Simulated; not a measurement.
Results of a calculation; reference values are marked as such.
Species: Mc I. Configuration: [Rn] 5f14 6d10 7s2 7p2.5 7d0.5 (fractional occupations, a model configuration). Level of theory: scalar-relativistic Kohn-Sham, PW91, spin-polarised, spherical densities, point nucleus; open shells are filled with parallel spins first (spin-orbit coupling, left out, can overturn this in heavy ions) (a radial shooting solver on a logarithmic mesh with Libxc functionals).

Local quantities along the radius. ELF = 1/(1 + alpha^2) is the electron localisation function; alpha = (tau - tau_W)/tau_unif compares the Pauli kinetic energy density with that of the uniform gas (summed over spins); r v_xc is r times the local exchange-correlation potential of spin up (hartree bohr). tau is taken from the large components.

r (bohr)     ELF    alpha    r v_xc
0.0009044  1.000  0.01501   -0.2209
0.001296   1.000  0.02190   -0.2593
0.001873   0.999  0.03469   -0.3063
0.002685   0.996  0.06012   -0.3578
0.003848   0.986   0.1187   -0.4100
0.00556    0.928   0.2779   -0.4562
0.007969   0.671   0.7005   -0.4886
0.01151    0.348    1.368   -0.5175
0.0165     0.437    1.136   -0.6067
0.02365    0.719   0.6255   -0.7767
0.03418    0.701   0.6529   -0.8780
0.04899    0.370    1.305   -0.8872
0.07078    0.550   0.9048    -1.087
0.1014     0.655   0.7251    -1.248
0.1454     0.343    1.384    -1.200
0.2101     0.684   0.6800    -1.518
0.3011     0.420    1.175    -1.366
0.4351     0.536   0.9305    -1.450
0.6236     0.568   0.8727    -1.506
0.8939     0.452    1.102    -1.353
1.291      0.566   0.8750    -1.284
1.851      0.482    1.036    -1.128
2.675      0.482    1.036   -0.9916
3.834      0.494    1.013   -0.7896
5.495      0.070    3.643   -0.5280
7.939      0.008    11.07   -0.3248
11.38      0.027    6.004   -0.5883
16.44      0.017    7.720   -0.3955
23.57      0.003    17.99   -0.3838
33.78      0.000    125.3  -0.04444

On this mesh the ELF has minima near r = 0.014, 0.049, 0.15, 0.36, 0.75, 2.2 bohr, which separate the shells, and maxima near 0.028 (0.76), 0.084 (0.68), 0.21 (0.68), 0.52 (0.65), 1.3 (0.57), 3.2 (0.52).

Cost: the calculation behind this took 0.76 s of wall time on one thread of Arm Neoverse N1. The host was shared with other jobs.
